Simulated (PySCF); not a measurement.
Several molecules and their computed UV-vis stick spectra, shuffled. The calculation used TDDFT wB97X-D/def2-SVPD, vertical, gas phase, core orbitals frozen in the response in PySCF 2.14.0, density-fitted response routines. Geometries: PBE0-D3(BJ)/def2-SVP; one conformer of each isolated species. Triplets are in the Tamm–Dancoff approximation. Atoms past krypton carry core potentials; spin–orbit coupling is left out.

A. `FC(F)/C=C/[C@@H]1CO1`
B. `FC(F)[C@H]1C=CCO1`
C. `n1c(nsc1)B(O)O`
D. `[F][Zr]([F])([F])[c]1ccccc1`
E. `CC[C@@H](F)C(N)=O`

Lowest singlet levels (six at most, fewer where fewer were computed) with oscillator strengths:

1. 5.05 eV (f 0.001); 5.84 eV (f 0.118); 6.02 eV (f 0.001); 6.37 eV (f 0.000); 6.49 eV (f 0.009); 6.55 eV (f 0.003)
2. 6.43 eV (f 0.131); 7.29 eV (f 0.001); 7.84 eV (f 0.158); 8.00 eV (f 0.016); 8.16 eV (f 0.034); 8.24 eV (f 0.019); T1 4.40 eV
3. 4.87 eV (f 0.002); 5.03 eV (f 0.012); 5.33 eV (f 0.001); 5.41 eV (f 0.194); 5.80 eV (f 0.000); 6.17 eV (f 0.004); T1 3.93 eV
4. 6.74 eV (f 0.225); 7.04 eV (f 0.217); 7.92 eV (f 0.002); 8.04 eV (f 0.027); 8.28 eV (f 0.020); 8.47 eV (f 0.019); T1 4.31 eV
5. 5.81 eV (f 0.001); 7.58 eV (f 0.057); 7.86 eV (f 0.019); 7.95 eV (f 0.182); 8.70 eV (f 0.026); 8.75 eV (f 0.026)

Question: Which spectrum belongs to which structure?

Answer: 1 = C, 2 = B, 3 = D, 4 = A, 5 = E.
- A: S1 at 6.74 eV, HOMO→LUMO (65%), HOMO-1→LUMO (30%); Löwdin shares by element: HOMO carbon 64% or more, oxygen 10% (atoms not listed hold the other 26%); LUMO carbon 73% or more (atoms not listed hold the other 27%); HOMO -9.71 and LUMO 1.13 eV.
- B: S1 at 6.43 eV, HOMO→LUMO (92%); Löwdin shares by element: HOMO carbon 45% or more, oxygen 20% (atoms not listed hold the other 36%); LUMO carbon 68% or more, hydrogen 5% or more (atoms not listed hold the other 26%); HOMO -9.13 and LUMO 1.67 eV.
- C: S1 at 5.05 eV, HOMO-1→LUMO (97%); Löwdin shares by element: HOMO sulfur 39%, carbon 33%, nitrogen 15% or more; LUMO carbon 34%, sulfur 23%, nitrogen 23% or more (atoms not listed hold the other 20%); HOMO -10.13 and LUMO -0.04 eV; point group Cs, 1 of its 6 listed states under f = 0.0005.
- D: S1 at 4.87 eV, HOMO-2→LUMO (96%); for S1 the Löwdin share of zirconium is 21% in HOMO-2 and 44% in LUMO; HOMO -9.47 and LUMO -0.22 eV.
- E: S1 at 5.81 eV, HOMO→LUMO (73%), HOMO→LUMO+1 (21%); Löwdin shares by element: HOMO oxygen 64%, carbon 20% or more, nitrogen 6%; LUMO carbon 38% or more, oxygen 19%, nitrogen 13% (atoms not listed hold the other 30%); HOMO -9.57 and LUMO 2.11 eV.

Cost: 5 timed runs behind this (TDDFT wB97X-D/def2-SVPD; inputs of 11 to 15 atoms) took 32 s to 8.9 min of wall time each (median 86 s), on one thread of Arm Neoverse V1 (where recorded). Some hosts were shared with other jobs.
